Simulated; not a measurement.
Lr XXIII, 81 electrons, occupied as [Hg] 5f1.

Method: Dirac Kohn-Sham, LB94 model potential, spin-unpolarised, spherical densities, finite nucleus; open shells fill j = l - 1/2 first; Fermi nuclear charge, rms radius 5.95 fm (estimated from 0.836 A^(1/3) + 0.57 fm); computed with a radial shooting solver on a logarithmic mesh with Libxc functionals.

Energy parts (Ry):
kinetic: 99241.8861
electron-nucleus: -197461.5594
Hartree: 24246.0645
(The LB94 potential has no energy functional, so no total or exchange-correlation energy is given.)

Orbitals (lengths in bohr, moments of r in powers of bohr; r(max) is where P^2 peaks; r(90%) holds 90 % of the orbital's charge):
orbital	occ.	eigenvalue (Ry)	<1/r>	r(max)	r(90%)
1s1/2	2	-11337.45	152.7	0.006489	0.0215
2s1/2	2	-2249.251	39.78	0.04040	0.0751
2p1/2	2	-2184.723	40.00	0.02763	0.0642
2p3/2	4	-1679.199	26.05	0.03816	0.0799
3s1/2	2	-618.1001	14.23	0.1150	0.183
3p1/2	2	-587.1831	14.20	0.1055	0.175
3p3/2	4	-467.3610	10.49	0.1260	0.204
3d3/2	4	-418.2231	10.40	0.09598	0.181
3d5/2	6	-395.7644	9.753	0.1013	0.189
4s1/2	2	-196.4280	6.101	0.2547	0.380
4p1/2	2	-181.7859	6.015	0.2493	0.379
4p3/2	4	-148.7922	4.743	0.2878	0.433
4d3/2	4	-125.5284	4.582	0.2741	0.433
4d5/2	6	-119.7535	4.353	0.2845	0.448
4f5/2	6	-89.26903	4.137	0.2351	0.435
4f7/2	8	-87.61491	4.052	0.2396	0.441
5s1/2	2	-75.10504	2.863	0.5094	0.737
5p1/2	2	-68.79667	2.769	0.5166	0.757
5p3/2	4	-59.29062	2.285	0.5883	0.855
5d3/2	4	-49.75018	2.118	0.6112	0.913
5d5/2	6	-48.22663	2.032	0.6312	0.939
5f5/2	1	-36.78194	1.776	0.6753	1.06
5f7/2	0	-36.42066	1.749	0.6846	1.07
6s1/2	2	-37.99124	1.502	0.9517	1.31
6p1/2	0	-35.29802	1.443	0.9846	1.36
6p3/2	0	-31.95146	1.263	1.095	1.50
7s1/2	0	-23.32065	0.9382	1.582	2.07

The highest occupied level is 5f5/2 at -500.44 eV. For comparison, the ionisation energy in NIST's Atomic Spectra Database is 510 eV (theoretical). In exact Kohn-Sham theory the highest level is minus the ionisation energy, but local and semilocal functionals leave it too shallow, through self-interaction and a potential that decays too fast; potentials with the right tail come closer. The electron density at the nucleus is 1.578e+07 e/bohr^3.

Beside tabulated values, note that spin-unpolarised runs miss the spin-polarisation part of the exchange energy of open shells.

Run time: the run behind this needed 0.24 s on one thread (processor not recorded).
